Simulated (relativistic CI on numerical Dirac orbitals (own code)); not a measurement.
# Calculated levels, Cf XLVI

These numbers are calculated, not measured: Dirac-Coulomb-Breit CI, orbitals from a KLI potential per configuration, QED by a radiative potential, unscaled Slater integrals (own radial code, finite nucleus).

Configuration list (outside the closed core [Ar] 3d10): 4s²4p⁶4d¹⁰4f⁷, 4s²4p⁶4d⁹4f⁸, 4s²4p⁶4d¹⁰4f⁶5s, 4s²4p⁵4d¹⁰4f⁸, 4s²4p⁶4d¹⁰4f⁶5p, 4s²4p⁶4d¹⁰4f⁵5s², 4s4p⁶4d¹⁰4f⁸, 4s²4p⁶4d¹⁰4f⁶6s, 4p⁶4d¹⁰4f⁹, 4p⁶4d¹⁰4f⁷5s². Levels of other configurations are missing.

The lowest level is 4s²4p⁶4d¹⁰4f⁷ ⁴D°7/2, with 21 % of that term; Hund's rules for 4s²4p⁶4d¹⁰4f⁷ give ⁸S° with J = 7/2, of which the calculation keeps J, while another term leads.

| No. | Configuration | Term | J | E (cm⁻¹) | % | Next component (%) | Landé g | Lifetime (s) |
| --- | --- | --- | --- | --- | --- | --- | --- | --- |
| 1 | 4s²4p⁶4d¹⁰4f⁷ | ⁴D° | 7/2 | 0 | 21 | 20 ⁶P° | 1.378 |  |
| 2 | 4s²4p⁶4d¹⁰4f⁷ | ⁸S° | 7/2 | 98660 | 27 | 18 ⁴H° | 1.292 | 1.88e-05 |
| 3 | 4s²4p⁶4d¹⁰4f⁷ | ⁴D° | 5/2 | 153036 | 20 | 18 ⁴F° | 1.268 | 9.71e-06 |
| 4 | 4s²4p⁶4d¹⁰4f⁷ | ⁴H° | 9/2 | 154653 | 23 | 17 ⁴G° | 1.128 | 2.14e-05 |
| 5 | 4s²4p⁶4d¹⁰4f⁷ | ⁴K° | 17/2 | 168000 | 31 | 23 ²L° | 1.099 |  |
| 6 | 4s²4p⁶4d¹⁰4f⁷ | ⁴H° | 7/2 | 181322 | 13 | 12 ⁴D° | 1.167 | 4.68e-05 |
| 7 | 4s²4p⁶4d¹⁰4f⁷ | ⁴H° | 11/2 | 185407 | 17 | 16 ²H° | 1.086 | 1.85e-03 |
| 8 | 4s²4p⁶4d¹⁰4f⁷ | ⁴H° | 13/2 | 191977 | 21 | 20 ²I° | 1.080 | 2.24e-01 |
| 9 | 4s²4p⁶4d¹⁰4f⁷ | ⁶P° | 3/2 | 192754 | 24 | 19 ⁴S° | 1.761 | 5.89e-04 |
| 10 | 4s²4p⁶4d¹⁰4f⁷ | ⁴G° | 9/2 | 204473 | 15 | 15 ²G° | 1.129 | 1.34e-04 |
| 11 | 4s²4p⁶4d¹⁰4f⁷ | ⁴K° | 15/2 | 211256 | 22 | 20 ⁶I° | 1.118 | 8.34e-04 |
| 12 | 4s²4p⁶4d¹⁰4f⁷ | ⁴H° | 11/2 | 232069 | 20 | 20 ⁶G° | 1.157 | 5.68e-04 |
| 13 | 4s²4p⁶4d¹⁰4f⁷ | ⁴D° | 5/2 | 232115 | 19 | 16 ⁶D° | 1.097 | 5.07e-05 |
| 14 | 4s²4p⁶4d¹⁰4f⁷ | ⁸S° | 7/2 | 238034 | 21 | 20 ⁴D° | 1.254 | 8.29e-06 |
| 15 | 4s²4p⁶4d¹⁰4f⁷ | ⁴H° | 13/2 | 248207 | 20 | 18 ⁴I° | 1.129 | 8.68e-04 |
| 16 | 4s²4p⁶4d¹⁰4f⁷ | ⁴G° | 7/2 | 258122 | 19 | 17 ²G° | 1.065 | 5.23e-05 |
| 17 | 4s²4p⁶4d¹⁰4f⁷ | ⁴D° | 3/2 | 259208 | 31 | 23 ⁴F° | 0.854 | 1.18e-04 |
| 18 | 4s²4p⁶4d¹⁰4f⁷ | ⁶D° | 9/2 | 276180 | 24 | 21 ⁶I° | 1.179 | 1.38e-05 |
| 19 | 4s²4p⁶4d¹⁰4f⁷ | ⁴D° | 1/2 | 278411 | 58 | 17 ²P° | 0.302 | 4.18e-03 |
| 20 | 4s²4p⁶4d¹⁰4f⁷ | ²G° | 9/2 | 286027 | 21 | 20 ²H° | 1.047 | 5.52e-05 |
| 21 | 4s²4p⁶4d¹⁰4f⁷ | ⁶I° | 17/2 | 287810 | 35 | 24 ⁴N° | 1.066 | 1.66e-05 |
| 22 | 4s²4p⁶4d¹⁰4f⁷ | ⁶P° | 5/2 | 293908 | 37 | 14 ⁴D° | 1.302 | 6.11e-06 |
| 23 | 4s²4p⁶4d¹⁰4f⁷ | ⁶I° | 11/2 | 296084 | 38 | 18 ⁴G° | 1.112 | 1.67e-05 |
| 24 | 4s²4p⁶4d¹⁰4f⁷ | ⁶D° | 7/2 | 301881 | 27 | 20 ⁶I° | 1.092 | 1.05e-05 |
| 25 | 4s²4p⁶4d¹⁰4f⁷ | ⁶I° | 13/2 | 306777 | 42 | 14 ⁴H° | 1.102 | 2.38e-05 |
| 26 | 4s²4p⁶4d¹⁰4f⁷ | ⁶I° | 15/2 | 309432 | 33 | 17 ²K° | 1.112 | 2.24e-05 |
| 27 | 4s²4p⁶4d¹⁰4f⁷ | ⁶D° | 3/2 | 315439 | 19 | 16 ⁴S° | 1.365 | 7.92e-06 |
| 28 | 4s²4p⁶4d¹⁰4f⁷ | ⁶D° | 1/2 | 320548 | 56 | 15 ⁴P° | 2.170 | 1.17e-05 |
| 29 | 4s²4p⁶4d¹⁰4f⁷ | ²F° | 5/2 | 320890 | 32 | 21 ⁴G° | 0.851 | 5.86e-05 |
| 30 | 4s²4p⁶4d¹⁰4f⁷ | ⁴N° | 19/2 | 321057 | 33 | 29 ²M° | 1.045 | 3.68e-05 |
| 31 | 4s²4p⁶4d¹⁰4f⁷ | ²O° | 23/2 | 321510 | 41 | 37 ⁴N° | 1.050 |  |
| 32 | 4s²4p⁶4d¹⁰4f⁷ | ⁴H° | 13/2 | 330462 | 29 | 25 ⁴L° | 1.076 | 1.60e-05 |
| 33 | 4s²4p⁶4d¹⁰4f⁷ | ⁴G° | 9/2 | 332444 | 23 | 18 ⁴H° | 1.104 | 1.60e-05 |
| 34 | 4s²4p⁶4d¹⁰4f⁷ | ⁶G° | 7/2 | 335845 | 31 | 13 ⁴D° | 1.110 | 7.03e-06 |
| 35 | 4s²4p⁶4d¹⁰4f⁷ | ⁴K° | 11/2 | 335858 | 25 | 21 ²I° | 1.066 | 1.05e-05 |
| 36 | 4s²4p⁶4d¹⁰4f⁷ | ⁴N° | 21/2 | 341505 | 35 | 24 ²N° | 1.047 | 5.68e-03 |
| 37 | 4s²4p⁶4d¹⁰4f⁷ | ⁶P° | 3/2 | 342841 | 26 | 20 ²P° | 1.501 | 1.21e-05 |
| 38 | 4s²4p⁶4d¹⁰4f⁷ | ⁴L° | 15/2 | 345653 | 34 | 14 ⁴M° | 1.029 | 1.85e-05 |
| 39 | 4s²4p⁶4d¹⁰4f⁷ | ⁴H° | 11/2 | 348587 | 35 | 23 ⁴I° | 1.076 | 2.05e-05 |
| 40 | 4s²4p⁶4d¹⁰4f⁷ | ²F° | 5/2 | 351242 | 20 | 17 ⁴G° | 0.992 | 1.67e-05 |
| 41 | 4s²4p⁶4d¹⁰4f⁷ | ⁶G° | 9/2 | 355675 | 21 | 17 ²G° | 1.075 | 1.43e-05 |
| 42 | 4s²4p⁶4d¹⁰4f⁷ | ⁶F° | 5/2 | 361160 | 29 | 16 ⁴D° | 1.076 | 1.18e-05 |
| 43 | 4s²4p⁶4d¹⁰4f⁷ | ⁶G° | 11/2 | 361646 | 23 | 21 ²I° | 1.067 | 1.53e-05 |
| 44 | 4s²4p⁶4d¹⁰4f⁷ | ⁴G° | 7/2 | 362851 | 35 | 17 ⁴H° | 0.982 | 2.10e-05 |
| 45 | 4s²4p⁶4d¹⁰4f⁷ | ⁴K° | 15/2 | 364177 | 26 | 22 ²K° | 1.064 | 1.91e-05 |
| 46 | 4s²4p⁶4d¹⁰4f⁷ | ⁴I° | 13/2 | 366376 | 17 | 15 ²I° | 1.079 | 2.67e-05 |
| 47 | 4s²4p⁶4d¹⁰4f⁷ | ⁴I° | 15/2 | 366875 | 26 | 21 ⁶H° | 1.121 | 3.41e-05 |
| 48 | 4s²4p⁶4d¹⁰4f⁷ | ²H° | 9/2 | 370091 | 33 | 26 ⁴I° | 0.975 | 2.95e-05 |
| 49 | 4s²4p⁶4d¹⁰4f⁷ | ²L° | 17/2 | 371899 | 30 | 23 ²M° | 1.025 | 2.33e-04 |
| 50 | 4s²4p⁶4d¹⁰4f⁷ | ²M° | 19/2 | 373965 | 29 | 24 ⁴L° | 1.052 | 3.60e-04 |
| 51 | 4s²4p⁶4d¹⁰4f⁷ | ⁶F° | 3/2 | 375612 | 32 | 22 ⁴D° | 0.769 | 1.58e-05 |
| 52 | 4s²4p⁶4d¹⁰4f⁷ | ²I° | 13/2 | 377625 | 39 | 28 ⁴I° | 1.052 | 1.11e-04 |
| 53 | 4s²4p⁶4d¹⁰4f⁷ | ⁴L° | 17/2 | 380056 | 35 | 28 ⁴K° | 1.075 | 3.56e-05 |
| 54 | 4s²4p⁶4d¹⁰4f⁷ | ⁴H° | 9/2 | 380541 | 28 | 17 ⁴G° | 1.067 | 1.58e-05 |
| 55 | 4s²4p⁶4d¹⁰4f⁷ | ⁴H° | 11/2 | 381682 | 28 | 18 ⁴I° | 1.070 | 2.23e-05 |
| 56 | 4s²4p⁶4d¹⁰4f⁷ | ⁴G° | 7/2 | 382891 | 22 | 18 ⁴F° | 1.118 | 1.20e-05 |
| 57 | 4s²4p⁶4d¹⁰4f⁷ | ⁴H° | 13/2 | 383448 | 19 | 17 ²K° | 1.053 | 2.76e-05 |
| 58 | 4s²4p⁶4d¹⁰4f⁷ | ⁴D° | 1/2 | 388113 | 65 | 25 ²P° | 0.418 | 8.58e-05 |
| 59 | 4s²4p⁶4d¹⁰4f⁷ | ⁴D° | 3/2 | 389364 | 40 | 23 ⁴F° | 1.060 | 1.68e-05 |
| 60 | 4s²4p⁶4d¹⁰4f⁷ | ⁴G° | 5/2 | 392962 | 42 | 38 ²F° | 0.755 | 5.88e-05 |
| 61 | 4s²4p⁶4d¹⁰4f⁷ | ⁴F° | 7/2 | 393627 | 19 | 19 ⁴H° | 1.036 | 2.01e-05 |
| 62 | 4s²4p⁶4d¹⁰4f⁷ | ²G° | 7/2 | 395428 | 28 | 13 ⁴H° | 1.142 | 5.44e-06 |
| 63 | 4s²4p⁶4d¹⁰4f⁷ | ²I° | 11/2 | 403342 | 23 | 18 ²H° | 1.019 | 2.75e-05 |
| 64 | 4s²4p⁶4d¹⁰4f⁷ | ⁴D° | 5/2 | 405898 | 41 | 21 ⁴P° | 1.273 | 2.47e-05 |
| 65 | 4s²4p⁶4d¹⁰4f⁷ | ²I° | 13/2 | 408387 | 21 | 20 ²K° | 1.025 | 1.55e-05 |
| 66 | 4s²4p⁶4d¹⁰4f⁷ | ²G° | 7/2 | 410674 | 25 | 20 ⁴G° | 1.020 | 1.26e-05 |
| 67 | 4s²4p⁶4d¹⁰4f⁷ | ⁴K° | 15/2 | 411343 | 30 | 27 ⁴L° | 1.050 | 4.06e-05 |
| 68 | 4s²4p⁶4d¹⁰4f⁷ | ⁴G° | 9/2 | 414848 | 39 | 16 ⁴F° | 1.176 | 1.60e-05 |
| 69 | 4s²4p⁶4d¹⁰4f⁷ | ⁴L° | 17/2 | 416507 | 29 | 26 ²L° | 1.042 | 4.69e-05 |
| 70 | 4s²4p⁶4d¹⁰4f⁷ | ⁴L° | 19/2 | 421179 | 42 | 28 ²M° | 1.066 | 8.85e-05 |

Energies count from the lowest computed level; ° marks odd parity; lifetimes are radiative, by E1, M1, E2, M2 decay to levels of this space only; some are left blank where a channel outside the calculation adds to the decay or the decay crosses a small, uncertain gap.

The mean weight of the leading LS term, summed over parents, in these 70 levels is 29 %, and that of the leading jj configuration (from the same eigenvectors) 83 %, so jj coupling describes them better and the LS labels are nominal.

At this charge energies of transitions that change n are usually good to better than 1 %, and those within a shell (Δn = 0) to a few per cent.

LS names give the leading component of a level, which can be under half, so a name can repeat, a term be missing and a line seem to break the LS rules.

Run time: the calculation behind this took 12 s of wall time on one thread (processor not recorded).
